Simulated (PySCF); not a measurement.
C₇H₁₀Se.
Numbering: `[CH:1]1=[CH:2][Se:3][C@H:4]([CH:5]2[CH2:6][CH2:7]2)[CH2:8]1`

Structure used (PBE0-D3(BJ)/def2-SVP), in Å, numbered top down from 1:
```
atom  x, y, z in Å
C1     2.2310    0.5886   -0.0063
C2     2.4192   -0.6893   -0.3523
Se3    1.0486   -1.8660    0.2162
C4    -0.0178   -0.2342    0.6040
C5    -0.9516    0.0513   -0.5387
C6    -2.2832   -0.6247   -0.6155
C7    -2.2082    0.8388   -0.2879
C8     1.0164    0.8760    0.8284
H9     2.9488    1.3744   -0.2573
H10    3.2762   -1.0831   -0.9022
H11   -0.5921   -0.4362    1.5201
H12   -0.4388    0.2356   -1.4893
H13   -2.6562   -0.9230   -1.5982
H14   -2.5483   -1.3151    0.1911
H15   -2.5270    1.5619   -1.0431
H16   -2.4213    1.1435    0.7412
H17    1.3131    0.9119    1.8937
H18    0.5638    1.8536    0.5929
```

Probes without a nucleus sit at each ring's centroid and 1 Å off its mean plane on both sides; NICS is minus the shielding there, NICSzz its component along the normal. Level: GIAO PBE0/pcSseg-1 (PySCF, non-relativistic, gas phase) on the PBE0-D3(BJ)/def2-SVP geometry, one conformer. Spin–orbit coupling is left out although an atom past zinc is present.

Rings: 1. C1–C2–Se3–C4–C8; 2. C5–C6–C7.

| set | NICS(0) | NICS(1), two faces | NICS(1)zz, two faces |
| --- | --- | --- | --- |
| P | -42.5 | -8.4 / -8.8 | -18.7 / -23.5 |
| Q | -6.1 | -3.6 / -3.4 | -2.5 / -2.4 |

Q: Which set (ppm) belongs to which ring?

A: P = 2, Q = 1.
- 1 (5-membered ring with Se; formal bonds 1 double, 4 single): mean NICS(1)zz -2.4 ppm, near zero. C4, C8 have four or more neighbours, and the NICS criterion for π rings isn't applied.
- 2 (3-membered carbocycle; formal bonds all single): mean NICS(1)zz -21.1 ppm, shielded. C5, C6, C7 have four or more neighbours, so the value isn't read as a sign of a π ring current.

Q: How do the rings differ in shape?

A: 
```csv
ring,bond lengths (Å),rms pucker (Å),HOMA,nearest outside atom to a NICS(1) probe (Å)
1,"1.337, 1.894, 1.988, 1.534, 1.501",0.14,–,hydrogen 1.59
2,"1.495, 1.502, 1.504",0.00,–,hydrogen 1.43
```

The run took 40 s wall on an x86-64 server with one thread, no GPU, on a shared host. This is the whole shielding run at PBE0/pcSseg-1, SCF included.
